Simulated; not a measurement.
Program: an electronic-structure code. Geometries: PBE0-D4/def2-TZVP. ΔE: electronic, gas phase. CCSD(T)/CBS adds triple-zeta CCSD(T) − MP2 to the extrapolated MP2 energy (def2 sets, frozen cores). This one scheme is used for every species. Functionals use def2-TZVPP. Each species was taken in one conformer, which may not be the lowest.

Consider the formal exchange of groups at the Si–Cl bond: `Cl[SiH2]Cl` + `C=[CH][AlH][Cl]` → `C=[CH][AlH][SiH2]Cl` + Cl₂.

CCSD(T)/CBS gives +4.55 eV.

Q: Another level gave +4.87 eV. Which?
A. HF/def2-TZVPP
B. B2PLYP/def2-TZVPP
C. MP2/def2-TZVPP
D. PBE0/def2-TZVPP

A: A. HF/def2-TZVPP 4.87, MP2/def2-TZVPP 4.82, PBE0 4.41, B2PLYP 4.59 eV.

Largest T1 diagnostic among the species: 0.011.

In def2-TZVPP, CCSD(T) changes the Hartree–Fock value by −0.31 eV (the triples alone add −0.04 eV) and MP2 changes it by −0.05 eV. From PBE to PBE0 (25 % exact exchange), in def2-TZVPP and without D4, ΔE moves by +0.21 eV.

CCSD(T)/CBS has its own doubt, a few kJ/mol and more with outer-core shells, so smaller differences from it don't rank the levels.

Wall times of runs on species here (2 to 11 atoms): PBE0-D4/def2-TZVPP single point (4 runs), 0.6 to 3.9 s each on 2 to 4 threads; PBE0-D4/def2-TZVP vibrational analysis (3 runs), 4.2 s to 2.1 min each on 2 threads. They ran on AMD EPYC 7R13 or Arm Neoverse V1 (where recorded). Some hosts were shared with other jobs. The program was a development build.
